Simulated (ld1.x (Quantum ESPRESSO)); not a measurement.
# Pseudopotential generation for platinum (Pt): ultrasoft, Wu–Cohen, scalar-relativistic.

```
Element                 : Pt (Z = 78)
Generator               : ld1.x (Quantum ESPRESSO) 7.5
Type                    : ultrasoft
Functional              : Wu–Cohen
Relativity              : scalar-relativistic
Frozen core             : [Kr] 4d10 4f14 5s2
Valence charge          : 16
Reference configuration : 5p6 5d9 6s1 6p0
Partial waves           : 6s (bound): rcut 2.05, rcutus 2.30 bohr; 6s channel at 0.2 Ry: rcut 2.05, rcutus 2.30 bohr; 5p (bound): rcut 1.55, rcutus 2.05 bohr; 6p (bound, empty): rcut 1.55, rcutus 2.05 bohr; 5d (bound): rcut 1.50, rcutus 1.70 bohr; 5d channel at 0.35 Ry: rcut 1.50, rcutus 1.70 bohr
Local potential         : all-electron potential smoothed inside 1.60 bohr (lloc = -1)
Core correction         : a·sin(br)/r model core, default radius (core density twice the valence density)
Augmentation charge     : built from norm-conserving waves at rcut, not smoothed further
```

(1) What does a ghost test show?

(2) Is the overlap operator S = 1 + Σ q|β⟩⟨β| positive definite (Bessel basis up to 400 Ry)?

Answers

(1) Ghost state, extra bound levels that the all-electron valence spectrum of the same l lacks: s at -158.2 eV (p not tested). A true bound ghost makes a file unfit for plane-wave use.

(2) No: its lowest eigenvalue is -0.366, in the p channel, so the generalised eigenproblem breaks down once the basis is large enough.

Its largest configuration-test error is -8.1 meV (5p6 5d8 6s0 6p0). Test run stopped at test 4 of 7 (negative rho), 2 before it not solved. Not counted: 5p6 5d9 6s0 6p0 (solver errors, printed error -1990 eV); 5p6 5d7 6s0 6p0 (solver errors, printed error -1395 eV).

Its overlap operator is not positive definite in a basis up to 400 Ry (lowest eigenvalue p -0.37), so the file is unfit for use: the generalised eigenproblem breaks down once the basis is large enough, and its test numbers describe a broken file.

Run time: the calculation behind this took 1.7 s (wall time) on one thread (processor not recorded).
